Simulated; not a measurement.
The numbers below are computed, except where a source is named.
Correlation energies from several functionals, in hartree. Species: S12+ [He] 2s2; Br25+ [Ne]; He+ 1s1; Cs26+ [Ar] 3d10 4s1. Level of theory: non-relativistic Kohn-Sham, exchange-only PBE, spin-polarised, spherical densities, point nucleus (a radial shooting solver on a logarithmic mesh with Libxc functionals). Every spin shell is full or empty, so the densities are truly spherical. Functionals are evaluated on that one density, not self-consistently.

functional,S12+,Br25+,He+,Cs26+
PW92,-0.38811,-1.1889,-0.029346,-3.3712
VWN5,-0.38989,-1.1934,-0.029288,-3.3843
Chachiyo,-0.38287,-1.1795,-0.029121,-3.3421
LYP,-0.13627,-0.48181,0,-1.5948
P86,-0.18023,-0.65437,0.0024443,-1.9772
PW91,-0.13338,-0.52063,-0.0071825,-1.8218
OP (B88),-0.15515,-0.50135,0,-1.5626
TPSS,-0.11009,-0.44021,0,-1.6296
r2SCAN,-0.11401,-0.43074,0,-1.6351
Tao-Mo,-0.086383,-0.40114,0,-1.5682

Timing: 4 timed runs behind this took 0.09 to 0.23 s of wall time each, on one thread (processor not recorded).
